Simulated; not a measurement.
Input (B3LYP-D3(BJ)/def2-TZVP):

Input:
```yaml
crystal:
  periodic: [false, false, false]
  atoms:
    - {symbol: O, position_ang: [1.11698030, -0.58715418, 0.02798463]}
    - {symbol: C, position_ang: [-0.00295244, 0.12577848, -0.02230446]}
    - {symbol: O, position_ang: [-0.05316209, 1.31546117, -0.13870238]}
    - {symbol: O, position_ang: [-1.05904296, -0.67463324, 0.07494055]}
    - {symbol: H, position_ang: [1.88869254, -0.00713066, -0.04310535]}
    - {symbol: H, position_ang: [-1.87682741, -0.15787712, 0.03938084]}
basis:
  gaussian:
    orbitals: def2-TZVP
hamiltonian:
  xc: b3lyp
  dispersion: d3bj
relax: {f_tol: 0.002, max_steps: 150}
```

End of the output:

```
mean field: 0.43 GiB planned
mean field evaluation 32: about -7214.4679 eV, gradient 1.0e-5 eV
mean field -7214.46790588 eV, -265.1268053992 hartree, gradient 1.0e-5 eV, S^2 0.000000; 0 other end points of the search recorded, 0 dependent functions left out
the calculation of the forces begins
reference -7214.46809184 eV, -265.1268122331 hartree; 16, 16 occupied and 120, 120 virtual orbitals, 721 factors
relax step   3: F+E_penalty+E_count = -7214.59058374 eV  Δ(F+E_penalty+E_count) = -7.865e-3 eV  max|allowed force component| = 5.158e-2 eV/Å  Δτ_max = 0.0192 Å  (33 SCF iters, accepted)
these checks for a lower state are left out or cut short: starts, cluster_reference, orbital_swaps, neighbouring_geometries, increment
integrals: 0.04 GiB planned
721 factors; their error is unknown
mean field: 0.43 GiB planned
mean field -7214.46801069 eV, -265.1268092510 hartree, gradient 1.0e-5 eV, S^2 0.000000; 0 other end points of the search recorded, 0 dependent functions left out
the calculation of the forces begins
reference -7214.46819679 eV, -265.1268160899 hartree; 16, 16 occupied and 120, 120 virtual orbitals, 721 factors
relax step   4: F+E_penalty+E_count = -7214.59067684 eV  Δ(F+E_penalty+E_count) = -9.310e-5 eV  max|allowed force component| = 9.044e-2 eV/Å  Δτ_max = 0.0059 Å  (33 SCF iters, accepted)
these checks for a lower state are left out or cut short: starts, cluster_reference, orbital_swaps, neighbouring_geometries, increment
integrals: 0.04 GiB planned
721 factors; their error is unknown
mean field: 0.42 GiB planned
mean field -7214.46820905 eV, -265.1268165404 hartree, gradient 1.0e-5 eV, S^2 0.000000; 0 other end points of the search recorded, 0 dependent functions left out
the calculation of the forces begins
reference -7214.46839516 eV, -265.1268233800 hartree; 16, 16 occupied and 120, 120 virtual orbitals, 721 factors
relax step   5: F+E_penalty+E_count = -7214.59087643 eV  Δ(F+E_penalty+E_count) = -1.996e-4 eV  max|allowed force component| = 1.651e-2 eV/Å  Δτ_max = 0.0043 Å  (34 SCF iters, accepted)
these checks for a lower state are left out or cut short: starts, cluster_reference, orbital_swaps, neighbouring_geometries, increment
integrals: 0.04 GiB planned
721 factors; their error is unknown
mean field: 0.42 GiB planned
mean field -7214.46821012 eV, -265.1268165798 hartree, gradient 1.0e-5 eV, S^2 0.000000; 0 other end points of the search recorded, 0 dependent functions left out
the calculation of the forces begins
reference -7214.46839621 eV, -265.1268234185 hartree; 16, 16 occupied and 120, 120 virtual orbitals, 721 factors
relax step   6: F+E_penalty+E_count = -7214.59088940 eV  Δ(F+E_penalty+E_count) = -1.297e-5 eV  max|allowed force component| = 4.277e-4 eV/Å  Δτ_max = 0.0006 Å  (35 SCF iters, accepted)
integrals: 0.04 GiB planned
721 factors; their error is unknown
mean field: 0.42 GiB planned
mean field evaluation 64: about -7214.4064 eV, gradient 5.8e0 eV
mean field -7214.46821012 eV, -265.1268165798 hartree, gradient 1.0e-5 eV, S^2 0.000000; 1 other end points of the search recorded, 0 dependent functions left out
the calculation of the forces begins
reference -7214.46839621 eV, -265.1268234185 hartree; 16, 16 occupied and 120, 120 virtual orbitals, 721 factors
Total energy: -7214.59107549 eV, -265.1313317988 hartree
Atom 0 at     1.116444    -0.607788     0.029862 Å, force     0.000054     0.000010     0.000002 eV/Å
Atom 1 at    -0.002870     0.124447    -0.022229 Å, force     0.000013     0.000365    -0.000042 eV/Å
Atom 2 at    -0.053339     1.320171    -0.139063 Å, force     0.000018    -0.000428     0.000054 eV/Å
Atom 3 at    -1.056697    -0.694878     0.077280 Å, force    -0.000082     0.000010     0.000022 eV/Å
Atom 4 at     1.856671     0.010448    -0.044236 Å, force     0.000030     0.000030    -0.000014 eV/Å
Atom 5 at    -1.846522    -0.137956     0.036579 Å, force    -0.000032     0.000012    -0.000022 eV/Å
Dipole moment:     0.001946    -0.046107     0.004514 e Å
```
